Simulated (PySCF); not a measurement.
Isomers C$_{7}$H$_{4}$ClFO:

A. 3-fluorobenzoyl chloride (SMILES O=C(Cl)c1cccc(F)c1)
B. SMILES ClC(=O)C1=CC=CC=C1F
C. SMILES O=C(F)c1cccc(Cl)c1
D. SMILES c1(F)ccc(C(=O)Cl)cc1

Spectrum 1. ¹H NMR (500 MHz, computed): δ 8.42 (m, 1H), 8.38 (m, 1H), 7.92 (m, 1H), 7.80 (m, 1H). ¹³C{¹H} NMR (computed): δ 165.0 (C), 147.1 (C), 142.3 (CH), 139.1 (CH), 137.9 (CH), 135.5 (CH), 131.4 (C).

Spectrum 2. ¹H NMR (500 MHz, computed): δ 8.53 (m, 1H), 7.92 (m, 1H), 7.54 (m, 1H), 7.50 (m, 1H). ¹³C{¹H} NMR (computed): δ 173.9 (C), 173.4 (C), 143.8 (CH), 140.8 (CH), 129.4 (CH), 124.5 (CH), 124.2 (C).

Spectrum 3. ¹H NMR (500 MHz, computed): δ 8.68 (m, 2H), 7.46 (m, 2H). ¹³C{¹H} NMR (computed): δ 178.1 (C), 175.2 (C), 142.4 (CH), 132.3 (C), 121.8 (CH).

Spectrum 4. ¹H NMR (500 MHz, computed): δ 8.44 (m, 1H), 8.27 (d, 1H), 7.79 (m, 1H), 7.67 (m, 1H). ¹³C{¹H} NMR (computed): δ 176.1 (C), 172.6 (C), 138.7 (C), 135.8 (CH), 133.0 (CH), 129.4 (CH), 127.9 (CH).

How the numbers were obtained: PBE0/pcSseg-1 with gauge-including orbitals, GFN2-xTB structure, in PySCF (no solvent, averaged over atoms made equivalent by symmetry, fast rotation or ring inversion, one conformer, no relativistic terms).

Shifts are taken against calculated references (same method and geometry level): ¹H and ¹³C vs TMS. Splittings of carbon signals by F and P are missing where no couplings were computed. Where no couplings were computed, multiplicities follow the n + 1 count of equivalent neighbours, and m marks all less simple cases (inequivalent or close neighbours, rings, F or P nearby). Shifts are as computed. Against solution values, carbons near 30 ppm lie about +3 ppm off and those near 130 ppm about +5 ppm; carbons on Cl a further +6 ppm. Of 1211 compounds with measured shifts, 218 miss one by over three times the rms of a fit or turn the order of signals round; such compounds aren't used in these exercises. Carbons bonded to Cl come out too deshielded.

Q: Which spectrum belongs to which compound?

A: 1–C, 2–B, 3–D, 4–A.

- Spectrum 1 (C): 7 ¹³C signals; δC 139.1 is an aromatic CH; δC 137.9 is an aromatic CH.
- Spectrum 2 (B): 7 ¹³C signals; δC 173.4 is an aromatic carbon bearing fluorine; δC 129.4 is an aromatic CH.
- Spectrum 3 (D): 5 ¹³C signals; δC 178.1 is an aromatic carbon bearing fluorine; δH 8.68 is the hydrogen on an aromatic CH.
- Spectrum 4 (A): 7 ¹³C signals; δC 172.6 is an aromatic carbon bearing fluorine; δC 135.8 is an aromatic CH.

Time and hardware: 4 timed runs behind this (PBE0/pcSseg-1 NMR shielding; inputs of 14 atoms) took 36 s to 1.8 min of wall time each, on one thread of Arm Neoverse N1 (where recorded). Some hosts were shared with other jobs, which can slow a run.
